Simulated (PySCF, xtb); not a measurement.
C6H13O, SMILES C[C](C)CC(C)O, multiplicity 2. The values are those of a single conformer.

Harmonic wavenumbers (cm⁻¹) from GFN2-xTB in xtb at its own minimum, in rising order: 41, 44, 97, 105, 149, 223, 250, 274, 301, 356, 400, 421, 585, 791, 859, 905, 959, 967, 993, 1008, 1028, 1050, 1075, 1101, 1198, 1218, 1280, 1303, 1329, 1334, 1355, 1394, 1399, 1406, 1453, 1468, 1470, 1486, 1488, 1493, 1497, 2802, 2877, 2889, 2934, 2936, 2969, 3004, 3009, 3024, 3036, 3044, 3049, 3550.

Question: What does PBE-D3(BJ)/def2-SVP in PySCF give at its own minimum? (Estimate from the structure and the level; the computed values follow.)

Answer: 29, 79, 96, 118, 172, 257, 268, 293, 313, 367, 393, 423, 588, 749, 821, 860, 891, 917, 949, 966, 982, 1023, 1051, 1082, 1183, 1199, 1236, 1278, 1311, 1314, 1331, 1337, 1343, 1363, 1382, 1389, 1396, 1409, 1412, 1416, 1420, 2860, 2869, 2870, 2922, 2959, 2977, 2993, 3009, 3038, 3046, 3065, 3065, 3706. Paired by order, the mean absolute difference is 34 cm⁻¹ and the zero-point energies are 109.6 and 108.3 kcal/mol.
